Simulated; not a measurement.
Sm9+, 53 electrons, occupied as [Kr] 4d10 4f4 5s2 5p1.

Calculated with a radial shooting solver on a logarithmic mesh with Libxc functionals: scalar-relativistic Kohn-Sham, exchange-only LDA, spin-polarised, spherical densities, finite nucleus; open shells are filled with parallel spins first (spin-orbit coupling, left out, can overturn this in heavy ions); Fermi nuclear charge, rms radius 5.0819 fm.

Energy parts (hartree):
| part | energy |
|---|---|
| total | -10392.0913 |
| kinetic | 11110.5261 |
| electron-nucleus | -25035.2698 |
| Hartree | 3750.1710 |
| exchange | -217.5186 |

Orbitals (lengths in bohr, moments of r in powers of bohr):
orbital  occ.  eigenvalue (hartree)   <1/r>      <r>
1s up       1             -1718.758   68.75  0.02276
1s down     1             -1718.754   68.75  0.02276
2s up       1             -285.2840   15.92  0.09708
2s down     1             -285.2796   15.92  0.09708
2p up       3             -255.1946   14.95  0.08550
2p down     3             -255.1901   14.95  0.08550
3s up       1             -66.60789   5.819   0.2553
3s down     1             -66.53743   5.824   0.2551
3p up       3             -57.19701   5.489   0.2536
3p down     3             -57.12687   5.493   0.2534
3d up       5             -44.40854   5.211   0.2312
3d down     5             -44.35312   5.215   0.2309
4s up       1             -17.37964   2.462   0.5767
4s down     1             -17.21627   2.462   0.5765
4p up       3             -14.26461   2.271   0.6089
4p down     3             -14.10138   2.271   0.6087
4d up       5              -9.88149   2.009   0.6585
4d down     5              -9.71747   2.009   0.6582
4f up       4              -5.08731   1.583   0.7796
4f down     0              -4.91914   1.582   0.7811
5s up       1              -6.11032   1.073    1.252
5s down     1              -5.95233   1.067    1.258
5p up       1              -5.17084  0.9718    1.368
5p down     0              -5.02227  0.9633    1.378

The highest occupied level is 4f up at -138.43 eV. Summed over all electrons, <r^2> = 18.11 bohr^2, which gives a Langevin (diamagnetic) susceptibility term of -14.3 x 10^-6 cm^3/mol. For comparison, the ionisation energy in NIST's Atomic Spectra Database is 158 eV (theoretical). In exact Kohn-Sham theory the highest level is minus the ionisation energy, but local and semilocal functionals leave it too shallow, through self-interaction and a potential that decays too fast; potentials with the right tail come closer. Spin moment in Bohr magnetons: 5.

Run time: the run behind this took 0.24 s of wall time on one thread (processor not recorded).
